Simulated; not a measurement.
Consider the formal exchange of groups at the Al–C bond: `CN(C)[CH2][AlH2]` + `BOB[SiH3]` → `BOB[SiH2][AlH2]` + `CN(C)C`.

Isolated molecules relaxed with PBE0-D4/def2-TZVP; ΔE leaves out vibrations. CBS: MP2 limit from def2 TZ/QZ plus the TZ coupled-cluster correction, frozen cores. DFT in def2-TZVPP. HSE06 is defined as in plane-wave codes. Each species was taken in one conformer, which may not be the lowest.

```csv
level,ΔE (kcal/mol),difference from CCSD(T)/CBS
PBE-D4,-14.7,-6.1
r2SCANh-D4,-11.8,-3.2
r2SCAN0-D4,-11.1,-2.5
BHLYP-D4,-8.7,-0.1
PBE-QIDH,-9.8,-1.2
revPBE,-15.5,-6.9
r2SCANh,-11.9,-3.3
r2SCAN0,-11.2,-2.6
HSE06,-13.1,-4.5
LC-ωPBE,-10.2,-1.6
HF/def2-SVP,-7.9,0.7
MP2/def2-SVP,-8.4,0.2
CCSD/def2-SVP,-9.7,-1.1
CCSD(T)/def2-SVP,-10.0,-1.4
MP2/def2-TZVPP,-6.7,1.9
MP2/def2-QZVPP,-6.8,1.8
CCSD(T)/CBS,-8.6,0
```

Largest T1 diagnostic among the species: 0.017.

At CCSD(T), def2-SVP lies −1.4 kcal/mol from the extrapolated value and def2-TZVPP +0.2 kcal/mol. Leaving LDA and LC-ωPBE aside and taking each functional with its dispersion term where it has one, the values, not all of them listed here, spread over 7.4 kcal/mol, from PBE-D4 to ωB97M-V.

CCSD(T)/CBS has its own doubt, a few kJ/mol and more with outer-core shells, so smaller differences from it don't rank the levels.

Wall-clock times of runs on species here (10 to 15 atoms): PBE-D4/def2-TZVPP single point (4 runs), 2.4 to 2.9 s each; PBE0-D4/def2-TZVP vibrational analysis (4 runs), 2.1 to 5.3 min each. They ran on 2 to 4 threads of various Arm Neoverse and Intel Xeon processors (where recorded). Some hosts were shared, and the program was a development build.
